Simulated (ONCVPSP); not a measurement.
fermium (Fm): ONCV pseudisation with PBE, fully relativistic reference atom.

```json
{
 "Element": "fermium (Fm)",
 "Generator": "ONCVPSP 4.0.1",
 "Type": "optimised norm-conserving Vanderbilt (ONCV)",
 "Functional": "PBE",
 "Relativity": "fully relativistic",
 "Frozen core": "[Xe] 4f14",
 "Valence charge": "32",
 "Reference configuration": "5d10 5f12 6s2 6p6 7s1 (charge +1)",
 "Partial waves": "6s+7s: rc 1.95 bohr, ncon 4, nbas 8, qcut 5 1/bohr, 2 projectors; 6p: rc 1.65 bohr, ncon 3, nbas 8, qcut 4.4 1/bohr, 1 projector; 5d: rc 1.30 bohr, ncon 3, nbas 8, qcut 11.6 1/bohr, 1 projector; 5f: rc 1.60 bohr, ncon 4, nbas 9, qcut 10.6 1/bohr, 2 projectors, debl 1.7 Ha",
 "Local potential": "polynomial inside 0.95 bohr (lpopt 5, dvloc0 -1 Ha)",
 "Core correction": "polynomial model core, fcfact 0.15"
}
```

Open shells are filled in proportion to 2j + 1.

Task: Does the generator finish with these settings?

Result: Yes, a potential is produced and its reference levels are reproduced.

Task: Estimate the cutoffs (Ha) at which the residual kinetic energy of the hardest occupied pseudo-wave falls to 1 and 0.1 mHa per electron.

Result: 54 Ha and 104 Ha.

Task: What does a ghost test show?

Result: Ghosts flagged at negative energy: s at -372.5 eV, p3/2 at -246.1 eV, p1/2 at -179.6 eV; GHOST(+) flagged for f7/2 at 6.8 eV, f5/2 at 112.4 eV. A true bound ghost makes a file unfit for plane-wave use.

Task: Tests: 5d10 5f12 6s2 6p6 7s2; 5d10 5f12 6s2 6p6 7s0; 5d10 5f11 6s2 6p6 7s0; 5d10 5f12 6s2 6p6 7s1.5. Which has the largest error in its energy relative to the reference configuration, and how large is it?

Result: 5d10 5f11 6s2 6p6 7s0, with +51 meV (all-electron minus pseudo) on +39.47 eV.

Cost: the ONCVPSP run behind this took 10 s of wall time on one thread (processor not recorded).
